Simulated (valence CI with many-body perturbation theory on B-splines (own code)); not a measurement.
Level structure of At12+

Level of theory: configuration interaction combined with many-body perturbation theory (CI+MBPT): five valence electrons over a frozen Dirac-Fock core [Xe] 4f14, a basis of 7 s, 7 p, 8 d, 6 f, 4 g, 1 h functions for each j, with the one-electron correlation potential Σ1, the two-electron term Σ2, the three-electron term Σ3, Breit, model QED; selected CI, second order for the rest, scaled by the run's own slope (own B-spline code, finite nucleus).

No measured spectrum was set against this ion. As an estimate, terms of the open shell hold to 2 to 4 % of their energy, and close levels can change places. Among the levels kept, up to 440 cm⁻¹ of a level comes from second order outside the variational space, and about a tenth of that is noise between levels of different J, which matters for small intervals. Only levels of the ground parity were solved; by the run's estimate the other parity begins above the list, which can be wrong where configurations are misplaced.

Levels 1 to 32 of 32, with energies above the lowest level, (5d3/2^4 5d5/2) J=5/2. "Leading %" is the weight of the configuration and term that name the level; weights of strongly mixed levels are sums over their largest components and can fall short, so below about 35 % the name and the second component can differ from the true leading terms, or belong to a minority configuration. In the jj column 3d3/2^4 stands for four electrons in 3d with j = 3/2. Lifetimes count E1, E2, E3, M1 and M2 decay at the calculated energies, and are blank where another channel may lead or the interval is too uncertain; long ones can be off by a factor of two.

| No. | Configuration | Term | J | E (eV) | Leading % | Second component | g | Lifetime | Leading jj |
| --- | --- | --- | --- | --- | --- | --- | --- | --- | --- |
| 1 | 5d5 | 6S | 5/2 | 0.000 | 38 | 30 % 5d5 4P | 1.596 |  | 5d3/2^4 5d5/2 (71 %) |
| 2 | 5d5 | 6S | 5/2 | 3.252 | 32 | 25 % 5d5 2F | 1.229 | 1.56 ms | 5d3/2^3 5d5/2^2 (61 %) |
| 3 | 5d5 | 4G | 7/2 | 5.259 | 42 | 21 % 5d5 4D | 1.150 | 2.56 ms | 5d3/2^3 5d5/2^2 (96 %) |
| 4 | 5d5 | 4D | 3/2 | 5.455 | 44 | 33 % 5d5 4P | 1.250 | 789 μs | 5d3/2^3 5d5/2^2 (95 %) |
| 5 | 5d5 | 4G | 11/2 | 5.695 | 48 | 34 % 5d5 2H | 1.147 |  | 5d3/2^3 5d5/2^2 (93 %) |
| 6 | 5d5 | 4G | 9/2 | 6.195 | 49 | 19 % 5d5 4F | 1.156 | 124 ms | 5d3/2^3 5d5/2^2 (85 %) |
| 7 | 5d5 | 4D | 5/2 | 6.390 | 38 | 22 % 5d5 4G | 1.134 | 2.75 ms | 5d3/2^3 5d5/2^2 (72 %) |
| 8 | 5d5 | 4P | 1/2 | 6.745 | 53 | 26 % 5d5 4D | 1.786 | 24.9 ms | 5d3/2^3 5d5/2^2 (76 %) |
| 9 | 5d5 | 2F | 7/2 | 7.546 | 33 | 25 % 5d5 4F | 1.117 | 12.0 ms | 5d3/2^3 5d5/2^2 (87 %) |
| 10 | 5d5 | 2D | 5/2 | 8.505 | 36 | 17 % 5d5 4G | 1.228 | 503 μs | 5d3/2^2 5d5/2^3 (63 %) |
| 11 | 5d5 | 2D | 3/2 | 9.305 | 51 | 26 % 5d5 4F | 0.790 | 2.78 ms | 5d3/2^3 5d5/2^2 (64 %) |
| 12 | 5d5 | 4D | 7/2 | 9.386 | 49 | 31 % 5d5 4G | 1.215 | 1.11 ms | 5d3/2^2 5d5/2^3 (91 %) |
| 13 | 5d5 | 2I | 11/2 | 9.694 | 56 | 39 % 5d5 4G | 1.067 | 1.49 ms | 5d3/2^2 5d5/2^3 (94 %) |
| 14 | 5d5 | 4G | 9/2 | 10.033 | 44 | 42 % 5d5 2G | 1.149 | 1.56 ms | 5d3/2^2 5d5/2^3 (86 %) |
| 15 | 5d5 | 4D | 1/2 | 10.177 | 71 | 17 % 5d5 4P | 0.673 | 851 μs | 5d3/2^2 5d5/2^3 (92 %) |
| 16 | 5d5 | 4P | 3/2 | 10.626 | 52 | 32 % 5d5 4F | 1.201 | 407 μs | 5d3/2^2 5d5/2^3 (92 %) |
| 17 | 5d5 | 2I | 13/2 | 10.670 | 99 |  | 1.076 | 6.77 ms | 5d3/2^2 5d5/2^3 (99 %) |
| 18 | 5d5 | 2F | 5/2 | 10.924 | 41 | 23 % 5d5 4D | 1.012 | 792 μs | 5d3/2^2 5d5/2^3 (88 %) |
| 19 | 5d5 | 2H | 9/2 | 11.991 | 51 | 47 % 5d5 4F | 1.111 | 548 μs | 5d3/2^2 5d5/2^3 (99 %) |
| 20 | 5d5 | 2G | 7/2 | 12.233 | 60 | 34 % 5d5 2F | 0.994 | 2.27 ms | 5d3/2^2 5d5/2^3 (97 %) |
| 21 | 5d5 | 4F | 5/2 | 12.411 | 57 | 22 % 5d5 2D | 1.037 | 595 μs | 5d3/2^2 5d5/2^3 (92 %) |
| 22 | 5d5 | 2D | 3/2 | 12.969 | 86 | 7 % 5d5 4F | 0.819 | 1.38 ms | 5d3/2^2 5d5/2^3 (64 %) |
| 23 | 5d5 | 2S | 1/2 | 13.499 | 47 | 27 % 5d5 4P | 1.858 | 613 μs | 5d3/2^2 5d5/2^3 (61 %) |
| 24 | 5d5 | 2F | 7/2 | 13.535 | 44 | 38 % 5d5 2G | 1.060 | 885 μs | 5d3/2^2 5d5/2^3 (85 %) |
| 25 | 5d5 | 4P | 5/2 | 14.319 | 35 | 27 % 5d5 2F | 1.235 | 239 μs | 5d3/2 5d5/2^4 (84 %) |
| 26 | 5d5 | 2G | 9/2 | 14.744 | 64 | 19 % 5d5 2H | 1.104 | 1.36 ms | 5d3/2^2 5d5/2^3 (81 %) |
| 27 | 5d5 | 4F | 7/2 | 15.676 | 33 | 31 % 5d5 2F | 1.195 | 353 μs | 5d3/2 5d5/2^4 (96 %) |
| 28 | 5d5 | 2H | 11/2 | 16.189 | 61 | 26 % 5d5 2I | 1.070 | 396 μs | 5d3/2 5d5/2^4 (97 %) |
| 29 | 5d5 | 2D | 3/2 | 16.306 | 51 | 22 % 5d5 4D | 0.903 | 284 μs | 5d3/2 5d5/2^4 (83 %) |
| 30 | 5d5 | 2D | 5/2 | 17.093 | 64 | 23 % 5d5 2F | 1.134 | 429 μs | 5d3/2 5d5/2^4 (49 %) |
| 31 | 5d5 | 2P | 3/2 | 17.438 | 78 | 16 % 5d5 2D | 1.215 | 878 μs | 5d3/2^2 5d5/2^3 (85 %) |
| 32 | 5d5 | 2G | 9/2 | 17.479 | 73 | 11 % 5d5 2H | 1.112 | 524 μs | 5d3/2 5d5/2^4 (79 %) |

The ionisation energy to 5d4 3P_0 of the next ion comes out as 236.55 eV (NIST: 236 ± 3 eV (theoretical)). All 32 levels together are meant to be complete up to 18.114 eV.

The calculation behind this needed 4 min on one thread of Arm Neoverse V1. The host was shared, so the time is rough.
